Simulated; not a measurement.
Results of a calculation; reference values are marked as such.
Species: Mg I. Configuration: [He] 2s1.5 2p6 3s2 3p0.5 (fractional occupations, a model configuration). Code: a radial shooting solver on a logarithmic mesh with Libxc functionals. Model: Dirac Kohn-Sham, LDA (Slater exchange, Perdew-Wang correlation), spin-unpolarised, spherical densities, finite nucleus; open shells are shared between the two j in proportion to 2j + 1; Fermi nuclear charge, rms radius 3.057 fm.

Unscreened Slater integrals over Kohn-Sham orbitals (eV). Large and small components are both included. Empty in this configuration: 4s1/2.

| integral | value |
|---|---|
| F0(3p3/2,3p3/2) | 6.2771 |
| F2(3p3/2,3p3/2) | 3.0924 |
| F0(3p3/2,3p1/2) | 6.2844 |
| G2(3p3/2,3p1/2) | 3.0957 |
| F0(3p3/2,3s1/2) | 7.1841 |
| G1(3p3/2,3s1/2) | 4.3739 |
| F0(3p3/2,2p3/2) | 8.7146 |
| F2(3p3/2,2p3/2) | 0.99097 |
| G0(3p3/2,2p3/2) | 0.39026 |
| G2(3p3/2,2p3/2) | 0.36267 |
| F0(3p3/2,4s1/2) | 3.0244 |
| G1(3p3/2,4s1/2) | 0.35263 |
| F0(3p1/2,3p1/2) | 6.2917 |
| F0(3p1/2,3s1/2) | 7.1952 |
| G1(3p1/2,3s1/2) | 4.3876 |
| F0(3p1/2,2p3/2) | 8.7341 |
| G2(3p1/2,2p3/2) | 0.36295 |
| F0(3p1/2,4s1/2) | 3.0252 |
| G1(3p1/2,4s1/2) | 0.35053 |
| F0(3s1/2,3s1/2) | 8.6229 |
| F0(3s1/2,2p3/2) | 11.590 |
| G1(3s1/2,2p3/2) | 0.69788 |
| F0(3s1/2,4s1/2) | 3.1218 |
| G0(3s1/2,4s1/2) | 0.15142 |
| F0(2p3/2,2p3/2) | 37.424 |
| F2(2p3/2,2p3/2) | 16.969 |
| F0(2p3/2,4s1/2) | 3.3393 |
| G1(2p3/2,4s1/2) | 0.056352 |
| F0(4s1/2,4s1/2) | 2.3338 |

Run time: the run behind this took 0.1 s (wall time) on one thread (processor not recorded).
